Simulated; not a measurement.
Reactions of C₃H₈FGaO (`CC[O][Ga]([CH3])[F]`).

Gas-phase electronic energies from the program, PBE0-D4/def2-TZVP geometries. CCSD(T)/CBS adds triple-zeta CCSD(T) − MP2 to the extrapolated MP2 energy (def2 sets, frozen cores). This one scheme is used for every species. Functionals use def2-TZVPP. Elements past krypton have def2 core potentials. For Ga, Ge, I, Sb, Se, Sn outer-core shells are correlated without core-valence functions, which leaves a few kJ/mol of doubt a bond. Scalar relativity is left out up to krypton. Each species was taken in one conformer, which may not be the lowest.

| reaction | ωB97M-V (kcal/mol) | ωB97X-V (kcal/mol) | CCSD(T)/CBS(def2) (kcal/mol) |
| --- | --- | --- | --- |
| `CC[O][Ga]([CH3])[F]` + `C=C(Cl)I` → `[CH3][Ga]([F])[I]` + `C=C(Cl)OCC` | -20.7 | -20.5 | -17.4 |
| `CC[O][Ga]([CH3])[F]` + `B[CH2][SnH2][CH3]` → `B[CH2][Ga]([CH3])[F]` + `CC[O][SnH2][CH3]` | 7.6 | 7.2 | 7.7 |
| `CC[O][Ga]([CH3])[F]` + `[F][Al]([F])[F]` → `[CH3][Ga]([F])[F]` + `CC[O][Al]([F])[F]` | 3.1 | 2.9 | 5.5 |
| `CC[O][Ga]([CH3])[F]` + `F[C@H]1[SiH2][C@@H]1Cl` → `C[C@]1(Cl)[SiH2][C@@H]1F` + `C[O][Ga]([CH3])[F]` | 2.9 | 3.0 | 2.6 |
| `CC[O][Ga]([CH3])[F]` + `CCC(=O)OC` → `C[O][Ga]([CH3])[F]` + `CCOC(=O)CC` | 2.8 | 2.7 | 2.8 |
| `CC[O][Ga]([CH3])[F]` + `[SiH3][GeH3]` → `[CH3][Ga]([F])[SiH3]` + `CC[O][GeH3]` | 9.7 | 9.9 | 10.7 |
| `CC[O][Ga]([CH3])[F]` + `[SiH3][SbH2]` → `[CH3][GaH][F]` + `CC[O][SbH][SiH3]` | 18.2 | 18.2 | 18.2 |
| `CC[O][Ga]([CH3])[F]` + `N=CCO` → `COCC=N` + `C[O][Ga]([CH3])[F]` | 19.8 | 19.1 | 20.1 |
| `CC[O][Ga]([CH3])[F]` + `CSBS` → `C[S][Ga]([CH3])[F]` + `CCOBS` | -17.0 | -16.2 | -16.1 |
| `CC[O][Ga]([CH3])[F]` + `CB(Cl)[SeH]` → `[CH3][Ga]([F])[SeH]` + `CCOB(C)Cl` | -29.9 | -28.7 | -27.9 |

Largest T1 diagnostic: 0.014, for `CC[O][SbH][SiH3]`.

Wall times of runs on species here (4 to 17 atoms): PBE0-D4/def2-TZVPP single point (29 runs), 0.35 to 16 s each on 2 to 4 threads, plus one NVIDIA H100 GPU for 7 of the runs; PBE0-D4/def2-TZVP vibrational analysis (17 runs), 26 s to 3.9 min each on 2 to 4 threads, plus one NVIDIA H100 GPU for 3 of the runs. They ran on various AMD EPYC, Arm Neoverse and Intel Xeon processors (where recorded). Some hosts and some GPUs were shared, so the times are rough. The program was a development build.
